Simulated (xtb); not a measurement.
F2Sn, singlet, at a GFN2-xTB geometry (such geometries of metal compounds can be far from the true shape); GFN2-xTB (xtb).

This input is right and runs as meant.

The xtb input:
```
$ xtb mol.xyz --gfn 2 --chrg 0 --uhf 0 --json

# file mol.xyz
3

Sn     0.01449829    -0.00777246     0.34340333
F      0.74067978     1.44200224    -0.95472046
F     -0.82122585    -1.39882190    -0.95307583
```

It converges to -11.70043 Eh.

Edit:
```diff
-$ xtb mol.xyz --gfn 2 --chrg 0 --uhf 0 --json
+$ xtb mol.xyz --gfn 3 --chrg 0 --uhf 0 --json
```

Problem. Predict the outcome of the edited job.

Solution. --gfn 3 names no method. The program accepts it and gives the same energy as the correct input, -11.70043 Eh, so here the slip does no harm.

Edit:
```diff
-$ xtb mol.xyz --gfn 2 --chrg 0 --uhf 0 --json
+$ xtb mol.xyz --gfn 2 --chrg 0 --uhf 0 --alpb metahnol --json
```

Problem. What does the program do after this edit?

Solution. The solvent name is misspelt. The program stops before any SCF cycle: `-1- solv_model_loadInternalParam: solvent: 'metahnol' is not parametrized`.

Edit:
```diff
-$ xtb mol.xyz --gfn 2 --chrg 0 --uhf 0 --json
+$ xtb mol.xyz --gfn 2 --chrg 0 --uhf 0 --iterations 3 --json
```

Problem. What does the program do after this edit?

Solution. --iterations 3 is too few SCF cycles. The run doesn't converge: `-1- scf: Self consistent charge iterator did not converge`.

Edit:
```diff
-F      0.74067978     1.44200224    -0.95472046
+F     0.23235274    0.42715995   -0.04603381
```

Problem. Predict the outcome of the edited job.

Solution. Atom 2 was placed far too close to atom 1. The run ends without an error, but with the wrong result: 45.74661 Eh against -11.70043 Eh for the correct input (57.45 Eh). Signs: gap 4.43 eV in place of 4.81 eV; gradient norm 287.342 Eh/bohr in place of 0.000 Eh/bohr.
